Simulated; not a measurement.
Values are calculated unless marked as measured or tabulated.
Species: Hs2+. Configuration: [Rn] 5f14 6d4 7s1 6f1 (not the ground configuration). Level of theory: scalar-relativistic Kohn-Sham, r2SCAN, spin-polarised, spherical densities, finite nucleus; open shells are filled with parallel spins first (spin-orbit coupling, left out, can overturn this in heavy ions); meta-GGA in the generalised Kohn-Sham scheme; Fermi nuclear charge, rms radius 5.97 fm (estimated from 0.836 A^(1/3) + 0.57 fm) (a radial shooting solver on a logarithmic mesh with Libxc functionals).

Unscreened Slater integrals over Kohn-Sham orbitals (hartree). They are taken over the spin-up orbitals.

\begin{tabular}{lr}
integral & value \\ \hline
F0(6f,6f) & 0.18505 \\
F2(6f,6f) & 0.095435 \\
F4(6f,6f) & 0.061827 \\
F6(6f,6f) & 0.045093 \\
F0(6f,7s) & 0.23156 \\
G3(6f,7s) & 0.049812 \\
F0(6f,6d) & 0.23752 \\
F2(6f,6d) & 0.065389 \\
F4(6f,6d) & 0.032018 \\
G1(6f,6d) & 0.045298 \\
G3(6f,6d) & 0.027653 \\
G5(6f,6d) & 0.019527 \\
F0(6f,5f) & 0.24438 \\
F2(6f,5f) & 0.020418 \\
F4(6f,5f) & 0.0059817 \\
F6(6f,5f) & 0.0032932 \\
G0(6f,5f) & 0.0033251 \\
G2(6f,5f) & 0.0037283 \\
G4(6f,5f) & 0.0029396 \\
G6(6f,5f) & 0.0023231 \\
F0(7s,7s) & 0.37993 \\
F0(7s,6d) & 0.42115 \\
G2(7s,6d) & 0.15056 \\
F0(7s,5f) & 0.48192 \\
G3(7s,5f) & 0.025771 \\
F0(6d,6d) & 0.49827 \\
F2(6d,6d) & 0.26845 \\
F4(6d,6d) & 0.18058 \\
F0(6d,5f) & 0.61844 \\
F2(6d,5f) & 0.18731 \\
F4(6d,5f) & 0.094188 \\
G1(6d,5f) & 0.070877 \\
G3(6d,5f) & 0.061457 \\
G5(6d,5f) & 0.048892 \\
F0(5f,5f) & 1.1281 \\
F2(5f,5f) & 0.57125 \\
F4(5f,5f) & 0.37889 \\
F6(5f,5f) & 0.28073 \\
\end{tabular}

Derived for the open shells (J is the average intra-shell exchange parameter used in DFT+U). 6d: Racah B = F2/49 - 5 F4/441 = 0.003431 hartree, C = 35 F4/441 = 0.01433 hartree, C/B = 4.18, F4/F2 = 0.673, J = (F2 + F4)/14 = 0.03207 hartree. 6f: F4/F2 = 0.648, F6/F2 = 0.473, J = (286 F2 + 195 F4 + 250 F6)/6435 = 0.007867 hartree.

Time and hardware: the calculation behind this took 0.47 s on one thread (processor not recorded).
